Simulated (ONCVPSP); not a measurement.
## Plane-wave convergence, ONCV potential for francium

- Element: Fr
- Generator: ONCVPSP 4.0.1
- Type: optimised norm-conserving Vanderbilt (ONCV)
- Functional: PBEsol
- Relativity: scalar-relativistic
- Frozen core: [Xe] 4f14 5d10
- Valence charge: 9
- Reference configuration: 6s2 6p6 6d0.5 7s0.5
- Partial waves: 6s+7s: rc 2.75 bohr, ncon 4, nbas 7, qcut 5.8 1/bohr, 3 projectors, debl 1.3 Ha; 6p: rc 3.20 bohr, ncon 5, nbas 10, qcut 3 1/bohr, 2 projectors, debl 1.5 Ha; 6d: rc 4.00 bohr, ncon 4, nbas 7, qcut 2 1/bohr, 1 projector; f scattering state at 0.38 Ha: rc 3.55 bohr, ncon 4, nbas 9, qcut 2.7 1/bohr, 2 projectors, debl 0.5 Ha
- Local potential: polynomial inside 2.20 bohr (lpopt 5, dvloc0 2 Ha)
- Core correction: Teter function, fcfact 2.75, rcfact 1.75

Problem. For each optimised wave give the share of its norm inside rc, the residual kinetic energy above qcut (Ha) and the cutoffs (Ha) for errors of 10, 1, 0.1 and 0.01 mHa per electron.

Solution.

```tsv
wave	norm inside rc	residual KE	10 mHa	1 mHa	0.1 mHa	0.01 mHa
6s	0.942	2.4e-08	6.9	9.3	11.4	13.1
7s	0.049	4.6e-09	4.6	7.7	10.2	12.2
s projector 3	0.243	1.4e-08	8.0	10.5	12.4	13.7
6p	0.883	4.9e-05	2.3	3.1	4.2	27.7
p projector 2	0.252	6.7e-04	2.7	4.0	22.3	39.0
6d	0.211	1.3e-03	1.2	2.2	7.0	10.7
f projector 1	0.464	6.5e-02	12.2	26.9	31.9	44.4
f projector 2	0.279	2.4e-01	8.2	22.3	33.0	36.4
```

The occupied waves need 9.3 Ha and 11 Ha for 1 and 0.1 mHa. The cutoffs count occupied waves only; projector 1 of the f channel, the hardest unoccupied one, needs 27 Ha at the loose tolerance.

The ONCVPSP run behind this needed 7.7 s of wall time on one thread (processor not recorded).
